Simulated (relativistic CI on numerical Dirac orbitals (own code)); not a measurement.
**Energy levels of U³⁹⁺**

Calculated at this level of theory: Dirac-Coulomb-Breit CI, separate exchange-only KLI orbitals for each configuration, model QED (radiative potential, 1s self-energy scaled to tabulated hydrogen-like ionisation energies), unscaled Slater integrals (own radial code, finite nucleus).

Configuration list (outside the closed core [Ar] 3d10 4p6 4d10): 4s2 4f7, 4s2 4f6 5s, 4s2 4f5 5s2, 4s 4f8, 4f9, 4f7 5s2. Levels of other configurations are missing.

The lowest level is 4s2 4f7 6P°_7/2, with 28 % of that term; Hund's rules for 4s2 4f7 give 8S° with J = 7/2, of which the calculation keeps J, while another term leads.

| No. | Configuration | Term | J | E (eV) | % | Next component (%) | jj configuration (%) |
| --- | --- | --- | --- | --- | --- | --- | --- |
| 1 | 4s2 4f7 | 6P° | 7/2 | 0.0000 | 28 | 25 8S° | 4f7/2 (58) |
| 2 | 4s2 4f7 | 8S° | 7/2 | 8.0427 | 27 | 18 4H° | 4f5/2^5 4f7/2^2 (39) |
| 3 | 4s2 4f7 | 6D° | 5/2 | 13.9002 | 21 | 20 4D° | 4f5/2^5 4f7/2^2 (85) |
| 4 | 4s2 4f7 | 4H° | 9/2 | 14.3315 | 24 | 17 6I° | 4f5/2^5 4f7/2^2 (93) |
| 5 | 4s2 4f7 | 4K° | 17/2 | 15.7115 | 32 | 24 6I° | 4f5/2^5 4f7/2^2 (87) |
| 6 | 4s2 4f7 | 4H° | 7/2 | 16.0588 | 18 | 18 6I° | 4f5/2^5 4f7/2^2 (61) |
| 7 | 4s2 4f7 | 6I° | 11/2 | 17.3952 | 25 | 19 4H° | 4f5/2^5 4f7/2^2 (79) |
| 8 | 4s2 4f7 | 6P° | 3/2 | 17.4093 | 34 | 21 6D° | 4f5/2^5 4f7/2^2 (62) |
| 9 | 4s2 4f7 | 6I° | 13/2 | 18.2034 | 23 | 20 4H° | 4f5/2^5 4f7/2^2 (80) |
| 10 | 4s2 4f7 | 6F° | 9/2 | 19.4179 | 16 | 12 6I° | 4f5/2^5 4f7/2^2 (73) |
| 11 | 4s2 4f7 | 6I° | 15/2 | 19.6906 | 35 | 24 4K° | 4f5/2^5 4f7/2^2 (62) |
| 12 | 4s2 4f7 | 4D° | 7/2 | 20.8415 | 26 | 18 2F° | 4f5/2^5 4f7/2^2 (53) |
| 13 | 4s2 4f7 | 6D° | 5/2 | 21.8981 | 21 | 18 4G° | 4f5/2^5 4f7/2^2 (61) |
| 14 | 4s2 4f7 | 6G° | 11/2 | 22.4308 | 25 | 19 4H° | 4f5/2^5 4f7/2^2 (75) |
| 15 | 4s2 4f7 | 6D° | 9/2 | 24.2093 | 26 | 21 4F° | 4f5/2^4 4f7/2^3 (77) |
| 16 | 4s2 4f7 | 6H° | 13/2 | 24.2535 | 21 | 19 4H° | 4f5/2^5 4f7/2^2 (74) |
| 17 | 4s2 4f7 | 4D° | 3/2 | 24.6865 | 30 | 24 4F° | 4f5/2^5 4f7/2^2 (56) |
| 18 | 4s2 4f7 | 4G° | 7/2 | 24.8161 | 18 | 12 4F° | 4f5/2^5 4f7/2^2 (54) |
| 19 | 4s2 4f7 | 6I° | 17/2 | 25.1366 | 35 | 25 4N° | 4f5/2^4 4f7/2^3 (83) |
| 20 | 4s2 4f7 | 6P° | 5/2 | 25.8848 | 38 | 18 4D° | 4f5/2^4 4f7/2^3 (65) |
| 21 | 4s2 4f7 | 6I° | 11/2 | 26.1486 | 36 | 19 4G° | 4f5/2^4 4f7/2^3 (74) |
| 22 | 4s2 4f7 | 6D° | 7/2 | 26.5820 | 18 | 17 6I° | 4f5/2^4 4f7/2^3 (59) |
| 23 | 4s2 4f7 | 4D° | 1/2 | 26.7931 | 44 | 29 6D° | 4f5/2^5 4f7/2^2 (48) |
| 24 | 4s2 4f7 | 6I° | 13/2 | 27.1616 | 40 | 15 4H° | 4f5/2^4 4f7/2^3 (64) |
| 25 | 4s2 4f7 | 6D° | 3/2 | 27.6470 | 24 | 20 6P° | 4f5/2^4 4f7/2^3 (79) |
| 26 | 4s2 4f7 | 4G° | 9/2 | 27.9840 | 22 | 18 2G° | 4f5/2^5 4f7/2^2 (62) |
| 27 | 4s2 4f7 | 6D° | 1/2 | 27.9950 | 43 | 26 6F° | 4f5/2^4 4f7/2^3 (67) |
| 28 | 4s2 4f7 | 6I° | 15/2 | 28.1036 | 28 | 20 2K° | 4f5/2^4 4f7/2^3 (56) |
| 29 | 4s2 4f7 | 4N° | 19/2 | 28.8588 | 36 | 27 2M° | 4f5/2^4 4f7/2^3 (97) |
| 30 | 4s2 4f7 | 4N° | 23/2 | 28.9292 | 42 | 38 2O° | 4f5/2^4 4f7/2^3 (97) |
| 31 | 4s2 4f7 | 4G° | 9/2 | 29.7582 | 21 | 15 4H° | 4f5/2^4 4f7/2^3 (78) |
| 32 | 4s2 4f7 | 4H° | 13/2 | 29.8703 | 28 | 27 4L° | 4f5/2^4 4f7/2^3 (93) |
| 33 | 4s2 4f7 | 2F° | 5/2 | 30.2977 | 27 | 22 4G° | 4f5/2^4 4f7/2^3 (58) |
| 34 | 4s2 4f7 | 6G° | 7/2 | 30.4912 | 31 | 13 2G° | 4f5/2^4 4f7/2^3 (86) |
| 35 | 4s2 4f7 | 4K° | 11/2 | 30.5552 | 28 | 20 2I° | 4f5/2^4 4f7/2^3 (91) |
| 36 | 4s2 4f7 | 4N° | 21/2 | 30.9558 | 43 | 20 4M° | 4f5/2^4 4f7/2^3 (90) |
| 37 | 4s2 4f7 | 4L° | 15/2 | 31.2926 | 41 | 13 4M° | 4f5/2^4 4f7/2^3 (85) |
| 38 | 4s2 4f7 | 2P° | 3/2 | 31.7162 | 23 | 20 6P° | 4f5/2^4 4f7/2^3 (45) |
| 39 | 4s2 4f7 | 4H° | 11/2 | 31.9557 | 35 | 21 4I° | 4f5/2^4 4f7/2^3 (93) |
| 40 | 4s2 4f7 | 6H° | 5/2 | 32.1502 | 21 | 19 6D° | 4f5/2^4 4f7/2^3 (69) |
| 41 | 4s2 4f7 | 6G° | 9/2 | 32.5021 | 22 | 16 4H° | 4f5/2^4 4f7/2^3 (83) |
| 42 | 4s2 4f7 | 6F° | 5/2 | 33.0977 | 30 | 16 4F° | 4f5/2^4 4f7/2^3 (70) |
| 43 | 4s2 4f7 | 2I° | 11/2 | 33.3815 | 22 | 22 6G° | 4f5/2^4 4f7/2^3 (82) |
| 44 | 4s2 4f7 | 4G° | 7/2 | 33.4954 | 19 | 16 4H° | 4f5/2^4 4f7/2^3 (45) |
| 45 | 4s2 4f7 | 4G° | 7/2 | 33.6062 | 24 | 17 2G° | 4f5/2^4 4f7/2^3 (72) |
| 46 | 4s2 4f7 | 2K° | 15/2 | 33.6602 | 24 | 20 2L° | 4f5/2^4 4f7/2^3 (94) |
| 47 | 4s2 4f7 | 4I° | 15/2 | 33.9193 | 32 | 25 4K° | 4f5/2^4 4f7/2^3 (93) |
| 48 | 4s2 4f7 | 4I° | 13/2 | 34.0772 | 21 | 16 4H° | 4f5/2^4 4f7/2^3 (82) |
| 49 | 4s2 4f7 | 4L° | 17/2 | 34.0853 | 30 | 21 2L° | 4f5/2^4 4f7/2^3 (75) |
| 50 | 4s2 4f7 | 6F° | 3/2 | 34.1146 | 37 | 22 6G° | 4f5/2^4 4f7/2^3 (71) |
| 51 | 4s2 4f7 | 2H° | 9/2 | 34.5056 | 29 | 24 4I° | 4f5/2^4 4f7/2^3 (85) |
| 52 | 4s2 4f7 | 4L° | 19/2 | 34.6810 | 27 | 26 2M° | 4f5/2^4 4f7/2^3 (91) |
| 53 | 4s2 4f7 | 4I° | 13/2 | 35.1219 | 34 | 32 2I° | 4f5/2^4 4f7/2^3 (90) |
| 54 | 4s2 4f7 | 4H° | 11/2 | 35.2621 | 27 | 17 4I° | 4f5/2^4 4f7/2^3 (81) |
| 55 | 4s2 4f7 | 4H° | 9/2 | 35.3285 | 25 | 19 4G° | 4f5/2^4 4f7/2^3 (86) |
| 56 | 4s2 4f7 | 4L° | 17/2 | 35.3417 | 30 | 23 4K° | 4f5/2^4 4f7/2^3 (90) |
| 57 | 4s2 4f7 | 6G° | 7/2 | 35.4452 | 19 | 18 4G° | 4f5/2^4 4f7/2^3 (73) |
| 58 | 4s2 4f7 | 4H° | 13/2 | 35.5945 | 18 | 17 2K° | 4f5/2^4 4f7/2^3 (79) |
| 59 | 4s2 4f7 | 4D° | 1/2 | 35.9475 | 75 | 18 2P° | 4f5/2^4 4f7/2^3 (68) |
| 60 | 4s2 4f7 | 4D° | 3/2 | 35.9822 | 49 | 20 4F° | 4f5/2^4 4f7/2^3 (54) |
| 61 | 4s2 4f7 | 4H° | 7/2 | 36.5234 | 22 | 18 4F° | 4f5/2^4 4f7/2^3 (70) |
| 62 | 4s2 4f7 | 4G° | 9/2 | 36.5922 | 30 | 23 6D° | 4f5/2^3 4f7/2^4 (75) |
| 63 | 4s2 4f7 | 4G° | 5/2 | 36.8028 | 41 | 33 2F° | 4f5/2^4 4f7/2^3 (70) |
| 64 | 4s2 4f7 | 4G° | 11/2 | 37.3639 | 19 | 18 4K° | 4f5/2^4 4f7/2^3 (68) |
| 65 | 4s2 4f7 | 2L° | 17/2 | 38.0727 | 26 | 20 4L° | 4f5/2^3 4f7/2^4 (51) |
| 66 | 4s2 4f7 | 4G° | 7/2 | 38.1037 | 27 | 25 2G° | 4f5/2^4 4f7/2^3 (68) |
| 67 | 4s2 4f7 | 4D° | 5/2 | 38.1779 | 41 | 23 4P° | 4f5/2^4 4f7/2^3 (87) |
| 68 | 4s2 4f7 | 2I° | 13/2 | 38.2959 | 21 | 19 2K° | 4f5/2^4 4f7/2^3 (73) |
| 69 | 4s2 4f7 | 4L° | 19/2 | 38.3216 | 46 | 26 4N° | 4f5/2^3 4f7/2^4 (59) |
| 70 | 4s2 4f7 | 4G° | 11/2 | 38.5212 | 22 | 17 4H° | 4f5/2^3 4f7/2^4 (68) |

Energies count from the lowest computed level; ° marks odd parity. Filled j subshells are mostly left out of the jj labels.

The mean weight of the leading LS term, summed over parents, in these 70 levels is 29 %, and that of the leading jj configuration (from the same eigenvectors) 73 %, so the LS labels are nominal.

At this charge energies of transitions that change n are usually good to better than 1 %, and those within a shell (Δn = 0) to a few per cent. Terms inside the open d or f shell come out too wide with unscaled integrals, by 10 to 20 % near the neutral atom and by less at high charge.

LS names give the leading component of a level, which can be under half, so a name can repeat, a term be missing and a line seem to break the LS rules.

The calculation behind this took 0.91 s of wall time on one thread (processor not recorded).
